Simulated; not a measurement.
# Molecular dynamics of B$_{2}$Cl$_{2}$H$_{4}$

Input:

```yaml
crystal:
  periodic: [false, false, false]
  atoms:
    - { symbol: B, position_ang: [-0.366992, 1.211503, -0.463547] }
    - { symbol: Cl, position_ang: [-1.169529, -0.030482, 0.844829] }
    - { symbol: B, position_ang: [0.366359, -1.211492, 0.46418] }
    - { symbol: Cl, position_ang: [1.162112, 0.02493, -0.853523] }
    - { symbol: H, position_ang: [-1.054235, 1.277935, -1.40674] }
    - { symbol: H, position_ang: [0.017015, 2.164563, 0.093743] }
    - { symbol: H, position_ang: [1.055244, -1.265253, 1.406984] }
    - { symbol: H, position_ang: [-0.009974, -2.171704, -0.085937] }
basis:
  gaussian: { orbitals: STO-3G }
hamiltonian:
  xc: pbe0
  dispersion: d4
md:
  timestep: 0.5
  n_steps: 100
  ensemble: nvt_langevin
  temperature: 300.0
  initial_velocities: maxwell_boltzmann
  seed: 867866
  friction: 0.05
  temperature_schedule:
    - { n_steps: 25, end_temperature: 300.0 }
    - { n_steps: 75, end_temperature: 900.0 }
scf:
  lower_state_search: "off"
```

Command:

```bash
$ dft run input.yaml --threads 1 --pin off --max-ram 2048MiB --backend cpu --events-out ev --progress --plain --runs-dir out
```

It starts from a relaxed structure.

Output, in part (step lines, the closing report, with atoms numbered from 0):

```
md step     0: t =     0.00 fs  T =   262.5 K (target 300.0 K)  F+E_penalty+E_count = -26166.18471221 eV  E_kin = 0.271446 eV  (9 SCF iters)
[... lines left out ...]
Total energy: -26165.75625597 eV, -961.5738066201 hartree
Atom 0 at    -0.387942     1.317398    -0.399807 Å, force    -1.551561    -1.709881    -1.087080 eV/Å
Atom 1 at    -1.128110    -0.050171     0.879109 Å, force    -1.200061     0.579335    -0.713651 eV/Å
Atom 2 at     0.356001    -1.231193     0.385198 Å, force    -0.690410    -0.202818     0.759782 eV/Å
Atom 3 at     1.026882     0.096547    -0.947733 Å, force     0.517028    -0.701478    -0.049694 eV/Å
Atom 4 at    -1.123704     1.600713    -1.296938 Å, force     0.425388    -0.433536     0.606046 eV/Å
Atom 5 at     0.050958     2.078682     0.267534 Å, force     1.008827     1.948064     1.288405 eV/Å
Atom 6 at     0.842595    -1.215794     1.457552 Å, force     1.154116    -0.315462    -0.780301 eV/Å
Atom 7 at    -0.008168    -2.256995    -0.107403 Å, force     0.336674     0.835777    -0.023508 eV/Å
Dipole moment:     0.035801    -0.007037    -0.067977 e Å
```

The steps, from the saved trajectory:

```csv
time (fs),T (K),potential energy less start (eV)
0.0,262,0.000
1.5,172,0.040
3.0,151,0.071
4.5,172,0.063
6.0,140,0.082
7.5,135,0.115
9.0,170,0.103
10.5,201,0.100
12.0,226,0.111
13.5,202,0.110
15.0,200,0.093
16.5,214,0.108
18.0,210,0.113
19.5,237,0.117
21.0,209,0.135
22.5,267,0.133
24.0,194,0.119
25.5,172,0.149
27.0,202,0.150
28.5,189,0.127
30.0,345,0.059
31.5,300,0.113
33.0,245,0.182
34.5,297,0.136
36.0,399,0.127
37.5,309,0.238
39.0,213,0.311
40.5,339,0.231
42.0,383,0.177
43.5,349,0.263
45.0,329,0.252
46.5,436,0.203
48.0,562,0.243
49.5,569,0.393
```

All steps were run. The schedule's set-point averaged 700 K over the second half and the system 324 K, so it lags behind the ramp. A run of 0.05 ps of so small a system gives no equilibrium averages. Limits of this set-up: minimal basis.

The same pairs are bonded in the first frame and the last. Pairs count as bonded within 1.25 times the sum of covalent radii (0.12 Å more for H–H).

Last frame:

```xyz
8
Properties=species:S:1:pos:R:3
B -0.388 1.317 -0.400
Cl -1.128 -0.050 0.879
B 0.356 -1.231 0.385
Cl 1.027 0.097 -0.948
H -1.124 1.601 -1.297
H 0.051 2.079 0.268
H 0.843 -1.216 1.458
H -0.008 -2.257 -0.107
```

Time of the run: 57 s on 1 CPU thread of a shared host.
